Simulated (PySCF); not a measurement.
Isomers of C5H8O2: computed energies against enthalpies of formation

**Measured values to compare with.**

CRC Handbook of Chemistry and Physics lists, for the gas at 298.15 K: enthalpy of formation of `CC(=O)CC(C)=O` (2,4-pentanedione) -382 kJ/mol; enthalpy of formation of `O=C1CCCCO1` (delta-valerolactone) -379.6 kJ/mol; enthalpy of formation of `C=CC(=O)OCC` -354.2 kJ/mol.

How close the calculation comes is told at the end.

Differences of these values give the isomerisation enthalpies. Geometries: GFN2-xTB; runs in PySCF, gas phase, with a dispersion term only where the level names one. Total electronic energies (Eh):

```csv
SMILES,PBE0/pcSseg-1
CC(=O)CC(C)=O,-345.36282
O=C1CCCCO1,-345.37619
C=CC(=O)OCC,-345.35319
```

Geometry of `CC(=O)CC(C)=O` (Å):
```
atom  x, y, z in Å
C1    -2.1795    0.1989    0.0734
C2    -0.9835   -0.5335   -0.4542
O3    -0.8857   -1.7318   -0.5063
C4     0.1644    0.3785   -0.8697
C5     0.9926    0.5584    0.3966
C6     2.0553   -0.4822    0.5781
O7     0.7539    1.4350    1.1856
H8    -2.6649    0.7380   -0.7385
H9    -1.8524    0.9286    0.8128
H10   -2.8880   -0.4959    0.5164
H11   -0.2166    1.3433   -1.1989
H12    0.7549   -0.1058   -1.6449
H13    2.8350   -0.3427   -0.1688
H14    2.4935   -0.4132    1.5703
H15    1.6166   -1.4674    0.4263
```

Geometry of `O=C1CCCCO1` (Å):
```
atom  x, y, z in Å
O1     2.422    1.291    0.783
C2     1.363    0.813    0.473
C3     1.257   -0.606   -0.060
C4    -0.069   -0.935   -0.735
C5    -1.193   -0.389    0.136
C6    -1.030    1.121    0.218
O7     0.255    1.536    0.664
H8     1.403   -1.257    0.808
H9     2.104   -0.768   -0.727
H10   -0.163   -2.014   -0.866
H11   -0.113   -0.472   -1.724
H12   -2.172   -0.619   -0.284
H13   -1.132   -0.824    1.136
H14   -1.200    1.569   -0.770
H15   -1.735    1.564    0.925
```

Geometry of `C=CC(=O)OCC` (Å):
```
atom  x, y, z in Å
C1     3.2450    0.2632   -0.0234
C2     1.9773    0.6107   -0.1867
C3     0.8769   -0.3187    0.1516
O4     1.0098   -1.4353    0.5884
O5    -0.3115    0.2467   -0.0929
C6    -1.4652   -0.5437    0.1912
C7    -2.6974    0.2718   -0.1520
H8     4.0600    0.9244   -0.2634
H9     3.4909   -0.7129    0.3624
H10    1.6714    1.5728   -0.5686
H11   -1.4165   -1.4658   -0.3994
H12   -1.4509   -0.8216    1.2514
H13   -3.5906   -0.3086    0.0589
H14   -2.7173    1.1842    0.4379
H15   -2.6865    0.5407   -1.2049
```

Zero-point and thermal terms are left out, so the computed numbers are electronic energies.

**Comparison with experiment**

Relative to `CC(=O)CC(C)=O`, the lowest by measurement, in kJ/mol (measured: enthalpies at 298.15 K; computed: electronic energies):

```csv
SMILES,measured,PBE0/pcSseg-1
CC(=O)CC(C)=O,0.0,0.0
O=C1CCCCO1,2.4,-35.1
C=CC(=O)OCC,27.8,25.3
```

Measured values: -382 kJ/mol (298.15 K; CRC Handbook of Chemistry and Physics) for the first row; the others come from the same table. Mean unsigned miss over the other isomers: PBE0/pcSseg-1 20.0 kJ/mol. PBE0/pcSseg-1 puts another isomer lowest. The two lowest measured values lie only 2.4 kJ/mol apart, so their order may not be settled by the table. One conformer stands for `CC(=O)CC(C)=O` and `C=CC(=O)OCC`, not necessarily the lowest, while the measurement averages over conformers. Where a level misses, the cause wasn't examined.

Time and hardware: 3 timed runs behind this (PBE0/pcSseg-1 NMR shielding; inputs of 15 atoms) took 14 to 15 s of wall time each, on one thread (processor not recorded).
